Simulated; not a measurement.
Reactions of `F[CH2][AlH][I]`.

Gas-phase electronic energies from the program, PBE0-D4/def2-TZVP geometries. CCSD(T)/CBS adds triple-zeta CCSD(T) − MP2 to the extrapolated MP2 energy (def2 sets, frozen cores). This one scheme is used for every species. Functionals use def2-TZVPP. B3LYP here is the variant with VWN-RPA as its local correlation; programs differ in this. def2 core potentials past Kr. For Br, I outer-core shells are correlated without core-valence functions, which leaves a few kJ/mol of doubt a bond. Scalar relativity is left out up to krypton. Each species was taken in one conformer, which may not be the lowest.

```tsv
reaction	ωB97X-V (kJ/mol)	B3LYP-D4 (kJ/mol)	CCSD(T)/CBS(def2) (kJ/mol)
`F[CH2][AlH][I]` + `CC` → `C[CH2][AlH][I]` + `CF`	-15	-13	-18
`F[CH2][AlH][I]` + HBr → `F[CH2][AlH][Br]` + HI	-11	-11	-8
`F[CH2][AlH][I]` + H₂ → `[CH3][AlH][I]` + H–F	-136	-133	-149
`F[CH2][AlH][I]` + `C#CNC` → `CNC#CCF` + `[AlH2][I]`	-8	-8	-2
`F[CH2][AlH][I]` + H–F → `F[CH2][AlH][F]` + HI	-33	-36	-24
`F[CH2][AlH][I]` + H₂O → `[OH][AlH][I]` + `CF`	-166	-167	-165
`F[CH2][AlH][I]` + H₂ → `[AlH2][I]` + `CF`	-45	-41	-42
```

Largest T1 diagnostic: 0.012, for `CNC#CCF`.

Wall-clock times of runs on species here (2 to 12 atoms): PBE0-D4/def2-TZVPP single point (16 runs), 0.05 to 3.2 s each; PBE0-D4/def2-TZVP vibrational analysis (14 runs), 0.15 s to 1.8 min each. They ran on 2 to 4 threads of various AMD EPYC, Arm Neoverse and Intel Xeon processors (where recorded). Some hosts were shared, so the times are rough. The program was a development build.
